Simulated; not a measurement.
Ba+, 55 electrons, occupied as [Kr] 4d10 5s2 5p5.5 6s1 5d0.5 (fractional occupations, a model configuration).

Calculated with a radial shooting solver on a logarithmic mesh with Libxc functionals: Dirac Kohn-Sham, LDA (Slater exchange, Perdew-Wang correlation), spin-unpolarised, spherical densities, finite nucleus; open shells fill j = l - 1/2 first; Fermi nuclear charge, rms radius 4.8378 fm.

Energy parts (hartree):
total: -8132.2230
kinetic: 8678.3584
electron-nucleus: -19768.6520
Hartree: 3149.7180
exchange-correlation: -191.6474

Orbitals (lengths in bohr, moments of r in powers of bohr; r(max) is where P^2 peaks):
orbital,occ.,eigenvalue (hartree),r(max),<r>
1s1/2,2,-1366.859,0.01644,0.02560
2s1/2,2,-216.2350,0.09311,0.1094
2p1/2,2,-203.8113,0.07108,0.09197
2p3/2,4,-189.8011,0.07616,0.09796
3s1/2,2,-45.84074,0.2669,0.2921
3p1/2,2,-40.61304,0.2533,0.2818
3p3/2,4,-37.90637,0.2645,0.2938
3d3/2,4,-28.69482,0.2131,0.2645
3d5/2,6,-28.11715,0.2163,0.2683
4s1/2,2,-9.19725,0.6253,0.6742
4p1/2,2,-7.29609,0.6371,0.6970
4p3/2,4,-6.72714,0.6616,0.7246
4d3/2,4,-3.61563,0.6908,0.7948
4d5/2,6,-3.51896,0.6990,0.8048
5s1/2,2,-1.49201,1.463,1.626
5p1/2,2,-0.99035,1.612,1.840
5p3/2,3.5,-0.91023,1.682,1.923
5d3/2,0.5,-0.29000,2.352,2.976
5d5/2,0,-0.28379,2.389,3.023
6s1/2,1,-0.29779,3.760,4.196

The highest occupied level is 5d3/2 at -7.891 eV. The density falls to 0.001 e/bohr^3 at r = 4.82 bohr. The electron density at the nucleus is 3.214e+05 e/bohr^3.

The run behind this took 0.13 s on one thread (processor not recorded).
